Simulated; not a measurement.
The numbers are results of PBE-D3(BJ)/def2-TZVP, not measurements. The structure was drawn as C1[SiH2][SiH2]1, but the two Si atoms are already well beyond bonding distance in the starting geometry and stay so: the run ends on an open Si–C–Si structure in a closed-shell singlet state, not on the three-membered ring with a normal Si–Si bond. No frequencies were computed at this level; a stability line speaks of the orbitals, not of the geometry.

Input:
```yaml
crystal:
  periodic: [false, false, false]
  atoms:
    - { symbol: C, position_ang: [-0.043747, 0.942305, -0.051672] }
    - { symbol: Si, position_ang: [-1.368373, -0.227928, -0.066059] }
    - { symbol: Si, position_ang: [1.383225, -0.091976, 0.083604] }
    - { symbol: H, position_ang: [-0.123784, 1.666173, 0.762288] }
    - { symbol: H, position_ang: [-0.026797, 1.577319, -0.94015] }
    - { symbol: H, position_ang: [-1.441039, -1.107433, -1.25968] }
    - { symbol: H, position_ang: [-1.580956, -0.979257, 1.196421] }
    - { symbol: H, position_ang: [1.530773, -0.825507, 1.365673] }
    - { symbol: H, position_ang: [1.670697, -0.953695, -1.090425] }
basis:
  gaussian: { orbitals: def2-tzvp }
hamiltonian:
  xc: pbe
  dispersion: d3bj
relax:
  max_steps: 150
```

Output:

```
WARN dft: RAYON_NUM_THREADS=2 ignored (pool sized by the plan → 2); use --threads N
Functional definition: PBE
948 factors; their error is unknown
mean field evaluation 1: about -16868.2953 eV, gradient 6.6e1 eV
mean field evaluation 2: about -16839.9326 eV, gradient 1.1e2 eV
mean field evaluation 4: about -16878.5756 eV, gradient 5.1e0 eV
mean field evaluation 8: about -16878.6724 eV, gradient 2.2e-1 eV
mean field evaluation 16: about -16878.6542 eV, gradient 1.3e-4 eV
mean field -16878.65418233 eV, -620.2791004378 hartree, gradient 2.3e-5 eV, S^2 0.000000; 0 other end points of the search recorded, 0 dependent functions left out
reference -16878.65422476 eV, -620.2791019973 hartree; 20, 20 occupied and 121, 121 virtual orbitals, 948 factors
relax step   1: F+E_penalty+E_count = -16878.85466032 eV  Δ(F+E_penalty+E_count) = +0.000e0 eV  max|allowed force component| = 3.716e0 eV/Å  Δτ_max = 0.0000 Å  (28 SCF iters, accepted)
these checks for a lower state are left out or cut short: starts, cluster_reference, orbital_swaps, neighbouring_geometries, increment
948 factors; their error is unknown
mean field -16878.97884106 eV, -620.2910314263 hartree, gradient 1.4e-5 eV, S^2 0.000000; 0 other end points of the search recorded, 0 dependent functions left out
reference -16878.97888242 eV, -620.2910329462 hartree; 20, 20 occupied and 121, 121 virtual orbitals, 948 factors
relax step   2: F+E_penalty+E_count = -16879.17727739 eV  Δ(F+E_penalty+E_count) = -3.226e-1 eV  max|allowed force component| = 1.945e0 eV/Å  Δτ_max = 0.1423 Å  (30 SCF iters, accepted)
these checks for a lower state are left out or cut short: starts, cluster_reference, orbital_swaps, neighbouring_geometries, increment
948 factors; their error is unknown
mean field evaluation 32: about -16879.0551 eV, gradient 2.7e-5 eV
mean field -16879.05508141 eV, -620.2938332073 hartree, gradient 2.7e-5 eV, S^2 0.000000; 0 other end points of the search recorded, 0 dependent functions left out
reference -16879.05512193 eV, -620.2938346965 hartree; 20, 20 occupied and 121, 121 virtual orbitals, 948 factors
relax step   3: F+E_penalty+E_count = -16879.25389218 eV  Δ(F+E_penalty+E_count) = -7.661e-2 eV  max|allowed force component| = 2.880e-1 eV/Å  Δτ_max = 0.1857 Å  (29 SCF iters, accepted)
these checks for a lower state are left out or cut short: starts, cluster_reference, orbital_swaps, neighbouring_geometries, increment
948 factors; their error is unknown
mean field -16879.07892965 eV, -620.2947096139 hartree, gradient 1.5e-5 eV, S^2 0.000000; 0 other end points of the search recorded, 0 dependent functions left out
reference -16879.07897044 eV, -620.2947111131 hartree; 20, 20 occupied and 121, 121 virtual orbitals, 948 factors
relax step   4: F+E_penalty+E_count = -16879.27891491 eV  Δ(F+E_penalty+E_count) = -2.502e-2 eV  max|allowed force component| = 4.281e-2 eV/Å  Δτ_max = 0.0875 Å  (30 SCF iters, accepted)
these checks for a lower state are left out or cut short: starts, cluster_reference, orbital_swaps, neighbouring_geometries, increment
948 factors; their error is unknown
mean field -16879.07985880 eV, -620.2947437597 hartree, gradient 1.2e-5 eV, S^2 0.000000; 0 other end points of the search recorded, 0 dependent functions left out
reference -16879.07989946 eV, -620.2947452540 hartree; 20, 20 occupied and 121, 121 virtual orbitals, 948 factors
relax step   5: F+E_penalty+E_count = -16879.28042522 eV  Δ(F+E_penalty+E_count) = -1.510e-3 eV  max|allowed force component| = 3.437e-2 eV/Å  Δτ_max = 0.0180 Å  (31 SCF iters, accepted)
these checks for a lower state are left out or cut short: starts, cluster_reference, orbital_swaps, neighbouring_geometries, increment
948 factors; their error is unknown
mean field -16879.07883886 eV, -620.2947062774 hartree, gradient 1.2e-5 eV, S^2 0.000000; 0 other end points of the search recorded, 0 dependent functions left out
reference -16879.07887944 eV, -620.2947077689 hartree; 20, 20 occupied and 121, 121 virtual orbitals, 948 factors
relax step   6: F+E_penalty+E_count = -16879.28065454 eV  Δ(F+E_penalty+E_count) = -2.293e-4 eV  max|allowed force component| = 4.261e-2 eV/Å  Δτ_max = 0.0116 Å  (31 SCF iters, accepted)
these checks for a lower state are left out or cut short: starts, cluster_reference, orbital_swaps, neighbouring_geometries, increment
948 factors; their error is unknown
mean field -16879.07945237 eV, -620.2947288236 hartree, gradient 1.2e-5 eV, S^2 0.000000; 0 other end points of the search recorded, 0 dependent functions left out
reference -16879.07949296 eV, -620.2947303153 hartree; 20, 20 occupied and 121, 121 virtual orbitals, 948 factors
relax step   7: F+E_penalty+E_count = -16879.28084793 eV  Δ(F+E_penalty+E_count) = -1.934e-4 eV  max|allowed force component| = 4.307e-3 eV/Å  Δτ_max = 0.0032 Å  (32 SCF iters, accepted)
948 factors; their error is unknown
mean field evaluation 64: about -16840.7529 eV, gradient 1.0e2 eV
mean field -16879.07945237 eV, -620.2947288236 hartree, gradient 2.4e-5 eV, S^2 0.000000; 1 other end points of the search recorded, 0 dependent functions left out
reference -16879.07949296 eV, -620.2947303153 hartree; 20, 20 occupied and 121, 121 virtual orbitals, 948 factors
Total energy: -16879.28088852 eV, -620.3021314656 hartree
Atom 0 at    -0.051657     1.112693    -0.061015 Å, force     0.000092    -0.001912     0.000090 eV/Å
Atom 1 at    -1.330374    -0.268278    -0.061790 Å, force     0.000721     0.004307    -0.000181 eV/Å
Atom 2 at     1.349139    -0.135888     0.083952 Å, force    -0.001118     0.004219    -0.000280 eV/Å
Atom 3 at    -0.131575     1.777336     0.804546 Å, force    -0.000289     0.001606     0.003875 eV/Å
Atom 4 at    -0.029094     1.683452    -0.994320 Å, force     0.000159     0.001189    -0.004018 eV/Å
Atom 5 at    -1.180999    -1.170912    -1.246893 Å, force    -0.000004    -0.002442    -0.001411 eV/Å
Atom 6 at    -1.321528    -1.042171     1.219827 Å, force    -0.000178    -0.002283     0.001646 eV/Å
Atom 7 at     1.277781    -0.913745     1.361206 Å, force     0.000221    -0.002263     0.001667 eV/Å
Atom 8 at     1.418307    -1.042486    -1.105514 Å, force     0.000396    -0.002421    -0.001389 eV/Å
Dipole moment:    -0.009394     0.202319    -0.011095 e Å
```

Cost: roughly 10 core-seconds.
